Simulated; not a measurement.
**1,1-elimination**

Start structure (C2H8Ge, singlet), relaxed at PBE0-D4/def2-TZVP:

Ge1  (-0.087, -0.755, -0.079)
H2  (-1.257, -1.598, 0.472)
H3  (0.876, -1.708, -0.819)
C4  (0.853, 0.108, 1.401)
C5  (-0.774, 0.583, -1.329)
H6  (0.178, 0.775, 1.941)
H7  (1.692, 0.696, 1.025)
H8  (1.237, -0.635, 2.101)
H9  (-1.299, 0.104, -2.156)
H10  (-1.467, 1.254, -0.820)
H11  (0.047, 1.176, -1.736)
(Å)

The step: C₂H₈Ge ([CH3][GeH2][CH3]) → C₂H₆Ge ([CH3][Ge][CH3]) + H₂; bonds formed: H2–H3; bonds broken: Ge1–H2, Ge1–H3. Basis: def2-TZVPP and def2-QZVPP; cores frozen in the correlated methods. Filled d shells of the heavier atoms are correlated. The def2 sets are not built for correlating such inner shells, so the correlated values are less sure here. Extrapolation: Hartree–Fock as exp(−7.88 √X), correlation as X^−2.97. Energies below are by CCSD(T) at an estimated basis limit (MP2 extrapolated from triple and quadruple zeta, plus CCSD(T) − MP2 in triple zeta).

Q: What are the electronic barrier and the energy of the step, from the start structure to the end structure? (An estimate is asked for; the value comes from the calculation.)

A: Computed: Barrier 57.85 kcal/mol; step energy 41.26 kcal/mol (uphill); reverse barrier, their difference, 16.60 kcal/mol. Barrier and step energy count from the start structure, the reverse barrier from the end structure.

The saddle point: One imaginary mode of 1205i cm⁻¹.
| pair | start (Å) | saddle (Å) | end (Å) |
| --- | --- | --- | --- |
| H2–H3 | 2.50 | 1.17 | 0.76 |
| Ge1–H2 | 1.54 | 1.58 | 2.26 |
| Ge1–H3 | 1.54 | 1.75 | 2.39 |

Zero-point energy (harmonic, PBE0-D4): ZPE is 55.63 kcal/mol at the start and 53.46 kcal/mol at the saddle, so the barrier goes from 57.85 to 55.67 kcal/mol.

First-order rate constant out of the start structure at 298 K by transition-state theory, with harmonic vibrational free energies alone and no tunnelling: ΔA‡ = 55.68 kcal/mol, so k = (kB T/h) exp(−ΔA‡/kB T) ≈ 10^-28 s⁻¹ (an order of magnitude at best: rotation, the number of equivalent paths and anharmonicity are left out).

T1 diagnostic: at most 0.011. The restricted Hartree–Fock reference is unstable towards an unrestricted one at one or more of these structures.

Losses and insertions of silylenes and their heavier kin drive the gas-phase chemistry of silicon and germanium vapour deposition.

Labels in which every atom is bracketed show which atoms are joined, not bond orders.

For scale, one of the runs: CCSD(T)/def2-TZVPP, 222 basis functions (an equivalent command: `dft run in.yaml --threads 4`). Time: 90 s of wall clock on 4 CPU threads; the host was shared. Peak host memory: 3.5 GiB.
